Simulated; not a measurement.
Geometry optimisation, RKS PBE0-D4/cc-pVDZ.

Input file:

```yaml
crystal:
  periodic: [false, false, false]
  atoms:
    - { symbol: B, position_ang: [-0.69217, 1.3868, -0.15152] }
    - { symbol: C, position_ang: [-0.03215, 0.16764, 0.09949] }
    - { symbol: "N", position_ang: [1.35829, -0.06161, -0.0992] }
    - { symbol: "N", position_ang: [-0.66953, -0.98792, 0.63617] }
    - { symbol: H, position_ang: [-1.18825, 2.42043, -0.15674] }
    - { symbol: H, position_ang: [1.80793, 0.70641, -0.57745] }
    - { symbol: H, position_ang: [1.54422, -0.93622, -0.57842] }
    - { symbol: H, position_ang: [-0.45881, -1.82881, 0.10893] }
    - { symbol: H, position_ang: [-1.66954, -0.86673, 0.71875] }
basis:
  gaussian: { orbitals: cc-pVDZ }
hamiltonian:
  xc: pbe0
  dispersion: d4
relax:
  f_tol: 0.015
  max_steps: 40
```

Launched with:

```bash
$ dft run input.yaml --threads 1 --pin off --max-ram 2048MiB --backend cpu --events-out ev --progress --plain --runs-dir out
```

Question: Where does it end, and by what steps?

Answer: It converged. After 27 steps the energy has fallen by 0.831 eV; H8 moved furthest, 1.03 Å. Joined: B1–N4.

```json
{"step": "0", "energy less start (eV)": "0.0000", "largest force component (eV/Å)": "1.194", "accepted": "yes"}
{"step": "1", "energy less start (eV)": "-0.0611", "largest force component (eV/Å)": "0.311", "accepted": "yes"}
{"step": "2", "energy less start (eV)": "-0.0802", "largest force component (eV/Å)": "0.435", "accepted": "yes"}
{"step": "3", "energy less start (eV)": "-0.0885", "largest force component (eV/Å)": "0.476", "accepted": "yes"}
{"step": "4", "energy less start (eV)": "-0.0976", "largest force component (eV/Å)": "0.225", "accepted": "yes"}
{"step": "5", "energy less start (eV)": "-0.1005", "largest force component (eV/Å)": "0.207", "accepted": "yes"}
{"step": "6", "energy less start (eV)": "-0.1223", "largest force component (eV/Å)": "0.294", "accepted": "yes"}
{"step": "7", "energy less start (eV)": "-0.0913", "largest force component (eV/Å)": "1.237", "accepted": "no"}
{"step": "8", "energy less start (eV)": "-0.1442", "largest force component (eV/Å)": "0.244", "accepted": "yes"}
{"step": "9", "energy less start (eV)": "-0.1644", "largest force component (eV/Å)": "0.290", "accepted": "yes"}
{"step": "10", "energy less start (eV)": "-0.1870", "largest force component (eV/Å)": "0.553", "accepted": "yes"}
{"step": "11", "energy less start (eV)": "-0.2225", "largest force component (eV/Å)": "0.302", "accepted": "yes"}
{"step": "12", "energy less start (eV)": "-0.2454", "largest force component (eV/Å)": "0.697", "accepted": "yes"}
{"step": "13", "energy less start (eV)": "-0.2279", "largest force component (eV/Å)": "1.891", "accepted": "no"}
{"step": "14", "energy less start (eV)": "-0.3034", "largest force component (eV/Å)": "0.548", "accepted": "yes"}
{"step": "15", "energy less start (eV)": "-0.3893", "largest force component (eV/Å)": "0.960", "accepted": "yes"}
{"step": "16", "energy less start (eV)": "-0.5596", "largest force component (eV/Å)": "1.710", "accepted": "yes"}
{"step": "17", "energy less start (eV)": "-0.4519", "largest force component (eV/Å)": "4.617", "accepted": "no"}
{"step": "18", "energy less start (eV)": "-0.7224", "largest force component (eV/Å)": "0.784", "accepted": "yes"}
{"step": "19", "energy less start (eV)": "-0.7780", "largest force component (eV/Å)": "0.509", "accepted": "yes"}
{"step": "20", "energy less start (eV)": "-0.8064", "largest force component (eV/Å)": "0.488", "accepted": "yes"}
{"step": "21", "energy less start (eV)": "-0.8099", "largest force component (eV/Å)": "0.728", "accepted": "yes"}
{"step": "22", "energy less start (eV)": "-0.8266", "largest force component (eV/Å)": "0.176", "accepted": "yes"}
{"step": "23", "energy less start (eV)": "-0.7698", "largest force component (eV/Å)": "1.116", "accepted": "no"}
{"step": "24", "energy less start (eV)": "-0.8302", "largest force component (eV/Å)": "0.090", "accepted": "yes"}
{"step": "25", "energy less start (eV)": "-0.8282", "largest force component (eV/Å)": "0.244", "accepted": "no"}
{"step": "26", "energy less start (eV)": "-0.8308", "largest force component (eV/Å)": "0.021", "accepted": "yes"}
{"step": "27", "energy less start (eV)": "-0.8308", "largest force component (eV/Å)": "0.010", "accepted": "yes"}
```

```xyz
9
Properties=species:S:1:pos:R:3
B -0.902 0.960 -0.243
C 0.261 0.211 -0.183
N 1.552 -0.281 -0.092
N -0.952 -0.508 0.400
H -1.705 1.828 -0.381
H 2.208 0.458 0.154
H 1.877 -0.702 -0.962
H -1.329 -1.311 -0.105
H -1.009 -0.655 1.411
```

The run took 110 s on 1 thread of Intel(R) Xeon(R) Processor @ 2.70GHz, on a shared host, peak memory 0.15 GiB.
